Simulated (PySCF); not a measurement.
Isomers C7H6NP:

A. `Cc1cccc(C#N)p1`
B. SMILES c1c(C)cc(C#N)pc1
C. SMILES Cc1cpcc(C#N)c1
D. SMILES C#Cc1nccpc1C
E. `InChI=1S/C7H6NP/c1-6-4-7(5-8)2-3-9-6/h2-4H,1H3`

Spectrum 1. ¹H NMR (400 MHz, computed): δ 9.38 (m, 1H), 9.19 (m, 1H), 7.89 (m, 1H), 2.71 (s, 3H). ¹³C{¹H} NMR (computed): δ 167.8 (CH), 166.9 (CH), 149.5 (C), 140.3 (CH), 124.9 (C), 122.9 (C), 27.8 (CH3).

Spectrum 2. ¹H NMR (400 MHz, computed): δ 9.26 (m, 1H), 8.74 (m, 1H), 3.21 (s, 1H), 2.99 (m, 3H). ¹³C{¹H} NMR (computed): δ 176.2 (C), 156.3 (CH), 154.3 (CH), 148.8 (C), 93.3 (CH), 87.2 (C), 27.9 (CH3).

Spectrum 3. ¹H NMR (400 MHz, computed): δ 9.26 (m, 1H), 8.34 (m, 1H), 8.14 (m, 1H), 2.70 (s, 3H). ¹³C{¹H} NMR (computed): δ 165.3 (CH), 149.2 (C), 147.2 (CH), 146.2 (C), 141.4 (CH), 125.8 (C), 26.3 (CH3).

Spectrum 4. ¹H NMR (400 MHz, computed): δ 8.30 (m, 1H), 8.14 (m, 1H), 7.90 (m, 1H), 2.95 (m, 3H). ¹³C{¹H} NMR (computed): δ 182.2 (C), 148.5 (C), 144.0 (CH), 141.0 (CH), 135.3 (CH), 125.5 (C), 27.4 (CH3).

Spectrum 5. ¹H NMR (400 MHz, computed): δ 9.23 (m, 1H), 8.31 (m, 1H), 8.21 (m, 1H), 2.99 (m, 3H). ¹³C{¹H} NMR (computed): δ 181.8 (C), 166.1 (CH), 143.4 (CH), 140.0 (CH), 125.7 (C), 117.3 (C), 27.5 (CH3).

- GFN2-xTB structure
- GIAO PBE0/pcSseg-1 shieldings
- code: PySCF
- equivalent nuclei averaged, no relativistic terms, one computed conformer, gas phase

References, each an isolated molecule treated in the same way: ¹H, ¹³C vs TMS. Splittings of carbon signals by F and P are missing where no couplings were computed. Where no couplings were computed, multiplicities follow the n + 1 count of equivalent neighbours, and m marks all less simple cases (inequivalent or close neighbours, rings, F or P nearby). Shifts are as computed. Against solution values, carbons near 30 ppm lie about +3 ppm off and those near 130 ppm about +5 ppm. Of 1211 compounds with measured shifts, 218 miss one by over three times the rms of a fit or turn the order of signals round; such compounds aren't used in these exercises.

Match each spectrum to its structure.

## Answers

1–C, 2–D, 3–B, 4–A, 5–E.

- Spectrum 1 (C): 7 ¹³C signals; δC 124.9 is a nitrile carbon; δC 27.8 is a methyl carbon on an aromatic ring.
- Spectrum 2 (D): 7 ¹³C signals; δC 154.3 is an aromatic CH next to a ring nitrogen; δC 93.3 is a terminal alkyne carbon.
- Spectrum 3 (B): 7 ¹³C signals; δC 125.8 is a nitrile carbon; δC 26.3 is a methyl carbon on an aromatic ring.
- Spectrum 4 (A): 7 ¹³C signals; δC 135.3 is an aromatic CH; δC 125.5 is a nitrile carbon.
- Spectrum 5 (E): 7 ¹³C signals; δC 140.0 is an aromatic CH; δC 125.7 is a nitrile carbon.

Run times: 5 timed runs behind this (PBE0/pcSseg-1 NMR shielding; inputs of 15 atoms) took 28 to 98 s of wall time each (median 32 s), on one thread of Arm Neoverse V1 or Arm Neoverse V2 (where recorded). Some hosts were shared with other jobs.
